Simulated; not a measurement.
Reaction (redistribution): `C[SiH2]S[SiH2]Cl` + `BC(F)[SiH3]` → `C[SiH2]S[SiH2]F` + `BC([SiH3])Cl`

Computed with an electronic-structure code on PBE0-D4/def2-TZVP structures; ΔE is electronic, products minus reactants. CBS: MP2 limit from def2 TZ/QZ plus the TZ coupled-cluster correction, frozen cores. Functionals use def2-TZVPP. B3LYP here is the variant with VWN-RPA as its local correlation; programs differ in this. HSE06 is defined as in plane-wave codes. One conformer a species, not always the lowest.

```tsv
level	ΔE (kcal/mol)	difference from CCSD(T)/CBS
LDA (SPW92)	-15.8	4.5
PBE-D4	-15.7	4.6
revPBE-D4	-15.9	4.4
BLYP-D4	-17.3	3.0
r2SCAN-D4	-17.3	3.0
B97M-V	-17.4	2.9
PBE0-D4	-16.7	3.6
B3LYP-D4	-17.9	2.4
r2SCAN0-D4	-18.0	2.3
HSE06-D4	-16.6	3.7
BHLYP-D4	-19.0	1.3
CAM-B3LYP-D4	-18.3	2.0
ωB97X-V	-17.8	2.5
ωB97M-V	-18.1	2.2
B2PLYP	-19.2	1.1
PBE-QIDH	-19.0	1.3
PBE	-15.5	4.8
revPBE	-15.2	5.1
BLYP	-16.7	3.6
PBE0	-16.5	3.8
B3LYP	-17.5	2.8
r2SCANh	-17.5	2.8
r2SCAN0	-17.9	2.4
HSE06	-16.5	3.8
BHLYP	-18.7	1.6
CAM-B3LYP	-18.1	2.2
RPA@PBE/def2-TZVPP	-19.6	0.7
MP2/def2-SVP	-18.2	2.1
CCSD/def2-SVP	-16.5	3.8
CCSD(T)/def2-SVP	-16.5	3.8
MP2/def2-TZVPP	-21.5	-1.2
SCS-MP2/def2-TZVPP	-21.2	-0.9
CCSD/def2-TZVPP	-20.0	0.3
CCSD(T)/def2-TZVPP	-19.9	0.4
HF/def2-QZVPP	-19.9	0.4
MP2/def2-QZVPP	-21.9	-1.6
SCS-MP2/def2-QZVPP	-21.5	-1.2
HF/CBS(def2)	-19.9	0.4
MP2/CBS(def2)	-21.9	-1.6
CCSD/CBS(def2)	-20.3	0.0
CCSD(T)/CBS	-20.3	0
```

Largest T1 diagnostic among the species: 0.013.

At CCSD(T), def2-SVP lies +3.8 kcal/mol from the extrapolated value and def2-TZVPP +0.4 kcal/mol. From PBE to PBE0 (25 % exact exchange), in def2-TZVPP and without D4, ΔE moves by −1.0 kcal/mol.

CCSD(T)/CBS has its own doubt, a few kJ/mol and more with outer-core shells, so smaller differences from it don't rank the levels.

Wall times of runs on species here (10 to 12 atoms): revPBE-D4/def2-TZVPP single point (4 runs), 2.3 to 4.8 s each; CCSD(T)/def2-SVP single point (4 runs), 3.7 to 7.5 s each; wB97X-V/def2-TZVPP single point (4 runs), 8 to 19 s each; PBE0-D4/def2-TZVP vibrational analysis (4 runs), 2.2 to 4.4 min each. They ran on 2 to 4 threads of Arm Neoverse V1 or Intel Xeon Platinum 8259CL (where recorded). Some hosts were shared with other jobs. The program was a development build.
